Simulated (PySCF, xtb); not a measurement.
Ga(Cl)3(NH3) cation (Cl₃GaH₃N), SMILES N.[Cl][Ga]([Cl])[Cl] (of its parts, which are bonded in the computed structure), charge +1, multiplicity 2.

Harmonic wavenumbers (cm⁻¹) from xtb with GFN2-xTB at its own minimum, in rising order: 53, 54, 96, 96, 104, 117, 294, 303, 322, 322, 496, 496, 1258, 1434, 1434, 3281, 3281, 3284.

What does PBE0-D3(BJ)/def2-SVP run with PySCF give at its own minimum? (The exact figures need the calculation; the answer reports its results.)

34, 86, 113, 119, 127, 185, 281, 368, 463, 495, 727, 749, 1330, 1611, 1612, 3444, 3553, 3554. Paired by order, the mean absolute difference is 122 cm⁻¹ and the zero-point energies are 23.9 and 26.9 kcal/mol.
